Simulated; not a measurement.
All-electron atom: B4+ in 1s1.

All-electron calculation, non-relativistic Kohn-Sham, PBEsol, spin-unpolarised, spherical densities, point nucleus; without spin polarisation the odd electron is poorly described. Program: a radial shooting solver on a logarithmic mesh with Libxc functionals.

Energy parts (eV):
total: -331.053
kinetic: 330.471
electron-nucleus: -670.510
Hartree: 41.753
exchange-correlation: -32.768

Orbitals (lengths in bohr, moments of r in powers of bohr; <r^-3> diverges for s and p1/2; r(90%) holds 90 % of the orbital's charge):
[
 {"orbital": "1s", "occ.": "1", "eigenvalue (eV)": "-298.5125", "<r^2>": "0.1256", "<r^-3>": "-", "r(90%)": "0.545"}
]

The highest occupied level is 1s at -298.51 eV. The electron density at the nucleus is 38.85 e/bohr^3.

The calculation behind this took 0.02 s of wall time on one thread (processor not recorded).
